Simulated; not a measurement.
Species: the einsteinium ion Es46+. Configuration: [Kr] 4d10 4f7. Calculated with a radial shooting solver on a logarithmic mesh with Libxc functionals: scalar-relativistic Kohn-Sham, LB94 model potential, spin-polarised, spherical densities, finite nucleus; open shells are filled with parallel spins first (spin-orbit coupling, left out, can overturn this in heavy ions); Fermi nuclear charge, rms radius 5.85 fm (estimated from 0.836 A^(1/3) + 0.57 fm).

Radial electron density D(r) = 4 pi r^2 rho(r):

| r (bohr) | D(r) (e/bohr) | spin D(r) |
|---|---|---|
| 0.0008425 | 26.66 | -0.000143 |
| 0.001088 | 36.26 | -0.000191 |
| 0.001406 | 48.56 | -0.000252 |
| 0.001816 | 63.76 | -0.000322 |
| 0.002327 | 81.06 | -0.000397 |
| 0.003006 | 100.7 | -0.000472 |
| 0.003883 | 120.1 | -0.000532 |
| 0.005016 | 136.4 | -0.000563 |
| 0.006428 | 145.6 | -0.000564 |
| 0.008303 | 145.7 | -0.000565 |
| 0.01073 | 137.6 | -0.000663 |
| 0.01385 | 128.5 | -0.00101 |
| 0.01775 | 130.2 | -0.00160 |
| 0.02293 | 151.1 | -0.00174 |
| 0.02963 | 182.8 | 0.00239 |
| 0.03827 | 198.7 | 0.0266 |
| 0.04904 | 182.6 | 0.128 |
| 0.06335 | 158.5 | 0.525 |
| 0.08183 | 168.2 | 1.85 |
| 0.1057 | 189.1 | 5.40 |
| 0.1355 | 160.2 | 12.4 |
| 0.175 | 109.2 | 22.2 |
| 0.226 | 108.7 | 28.8 |
| 0.292 | 109.8 | 25.1 |
| 0.3741 | 63.06 | 13.7 |
| 0.4833 | 16.54 | 4.02 |
| 0.6243 | 1.727 | 0.529 |
| 0.8064 | 0.05887 | 0.0243 |
| 1.033 | 0.0005971 | 0.000332 |

D(r) has 4 maxima, at r = 0.00731, 0.0380, 0.107, 0.261 bohr, and minima at 0.0154, 0.0675, 0.197 bohr, inside which lie 1.82, 10.79, 30.27 electrons.

Timing: the run behind this took 0.29 s of wall time on one thread (processor not recorded).
